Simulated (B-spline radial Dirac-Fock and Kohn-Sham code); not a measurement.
**No: input and output of one calculation**

ΔSCF core binding energies without Breit or QED terms, calculated with a radial finite-basis atomic code. Keys: rel is the Hamiltonian (dirac, or spin-free x2c and nr, where L3 and M5 stand for the whole 2p and 3d shells), method is hf or an exchange,correlation pair (spin-unpolarised, also for the hole states), nuc the nuclear model, radius_factor scales its radius, rmax is the box in bohr, h the logarithmic mesh step, order the B-spline order, points the quadrature points per cell, c_factor scales the speed of light, and damp, ndamp, maxit and tol steer the iteration. The run stops when the commutator error falls below 10·tol·max(1, Z/10), or the numerical noise floor, and the energy has settled to about 1e-8 Ha; the virial ratio is −V/T.

Input (task.json):

```json
{"items": [{"Z": 102, "q": 0, "cfg": [[1, 0, 2], [2, 0, 2], [2, 1, 6], [3, 0, 2], [3, 1, 6], [3, 2, 10], [4, 0, 2], [4, 1, 6], [4, 2, 10], [4, 3, 14], [5, 0, 2], [5, 1, 6], [5, 2, 10], [5, 3, 14], [6, 0, 2], [6, 1, 6], [7, 0, 2]], "A": 259, "rrms": 5.8989, "do": "settings", "holes": ["K", "L3", "M5"],
  "settings": [{"rel": "dirac", "method": "b88,", "nuc": "fermi", "radius_factor": 1.0, "rmax": 45.0, "h": 0.3, "order": 8, "points": 10, "c_factor": 1.0, "maxit": 60, "damp": 0.5, "ndamp": 3, "tol": 1e-08}]}]}
```

Command: `python xray2_run.py task.json out`

Ground-state iterations:

```
iter   energy (Ha)        error
   1   -36751.23867560  5.07e+00
   2   -36662.63795483  1.26e+00
   3   -36736.79580017  9.46e-01
   4   -36754.54883279  2.41e-01
   5   -36754.62504151  2.48e-01
   6   -36671.88149476  1.11e+00
   7   -36755.48986735  3.30e-02
   8   -36755.52459202  1.57e-02
   9   -36755.53387768  1.62e-03
  10   -36755.53390859  2.11e-04
  11   -36755.53390957  3.90e-05
  12   -36755.53390960  4.60e-06
  13   -36755.53390960  2.75e-07
```

The ground state converged in 13 iterations, with total energy -36755.53391 Ha, virial ratio 1.76552 and highest orbital energy -3.53 eV. ΔSCF binding energies: K (1s) 150401.7 eV, L3 (2p3/2) 21873.6 eV, M5 (3d5/2) 4722.0 eV.
